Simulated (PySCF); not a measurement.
Structure problem from calculated spectra and properties.

Formula: C6H8O2.

- 13C NMR: chemical shifts (computed TMS as zero) by class: 158.8 (1 C), 116.6 (1 C), 102.8 (1 C), 84.1 (1 C), 62.4 (1 C), 56.9 (1 C) ppm [GIAO PBE0/pcSseg-1]
- NMR, other nuclei: isotropic shieldings of nuclei other than C and H, by class: 233 (1 O), 277 (1 O) ppm [GIAO PBE0/pcSseg-1]
- Polarisability: 81.3 au [PBE0/def2-SVPD]
- Rotational structure: rotational constants A, B, C: 4.130, 1.262, 0.978 GHz [GFN2-xTB]
- UV, first state: lowest singlet excitation: 4.33 eV (286 nm, f = 0.032) [TDDFT PBE0/def2-SVPD]
- Triplet: lowest triplet excitation (Tamm–Dancoff): 3.20 eV [TDA PBE0/def2-SVPD]
- 1H NMR: chemical shifts (computed TMS as zero) by class: 5.96 (1 H), 5.75 (1 H), 4.28 (3 H), 3.48 (3 H) ppm [GIAO PBE0/pcSseg-1]

Gas-phase values; electronic properties from PySCF, density fitting. Levels stand in brackets. The structure is a single GFN2-xTB conformer in the gas phase; no vibrational or solvent corrections. Each NMR value is the plain mean over a class of atoms that symmetry, rotation or inversion makes alike.

**Question.** What is the compound? Reason from the data.

**Answer.** Numbering: `[CH3:1][O:2]/[CH:3]=[C:4]1[CH:5]=[C:6]/1[O:7][CH3:8]`. Its formula, C6H8O2, gives 3 degrees of unsaturation: 1 ring and 2 π bonds in the structure found. 6 carbons fall into 6 classes; from least to most shielded: vinylic carbon bearing oxygen [C6] (158.8 ppm), vinylic carbon bearing oxygen [C3] (116.6 ppm), fully substituted alkene carbon [C4] (102.8 ppm), alkene CH carbon [C5] (84.1 ppm), methoxy carbon [C8] (62.4 ppm), methoxy carbon [C1] (56.9 ppm). Hydrogen classes from least to most shielded: 1 H on a vinylic carbon bearing oxygen, C3 (5.96 ppm), 1 H on an alkene CH carbon, C5 (5.75 ppm), 3 H on a methoxy carbon, C8 (4.28 ppm), 3 H on a methoxy carbon, C1 (3.48 ppm, a mean of values up to 0.5 ppm apart in this geometry). The other shieldings belong to: 233 ppm, ether oxygen [O7]; 277 ppm, ether oxygen [O2]. By its constants the optimised geometry is an asymmetric top. Structure: `CO/C=C1C=C/1OC`. Computed isomers that give other values at the same levels: `C=C=C(C)C(=O)OC` (rotational constant A: 2.911 GHz; this holds for the one conformer computed); `COC1=CC(=O)CC1` (13C chemical shifts (computed TMS as zero) by class: 204.6 (1 C), 198.0 (1 C), 109.2 (1 C), 59.0 (1 C), 36.6 (1 C), 31.7 (1 C) ppm); `CCC1=COC=CO1` (lowest singlet excitation: 4.12 eV (301 nm, f = 0.002)). The assignments are read from this structure; whether some other isomer fits the data as well wasn't checked.

Shape of the structure used: `[CH3:1][O:2]/[CH:3]=[C:4]1[CH:5]=[C:6]/1[O:7][CH3:8]`: C1–O2–C3–C4 0°, C5–C6–O7–C8 1°.

Cost: 5 timed runs behind this (inputs of 16 atoms) took 22 to 72 s of wall time each (median 38 s), on one thread of Arm Neoverse V1 (where recorded). Of these: PBE0/pcSseg-1 NMR shielding (2 runs), 22 to 25 s each; TDDFT PBE0/def2-SVPD (2 runs), 38 to 72 s each. This isn't a like-for-like benchmark. Some hosts were shared with other jobs.
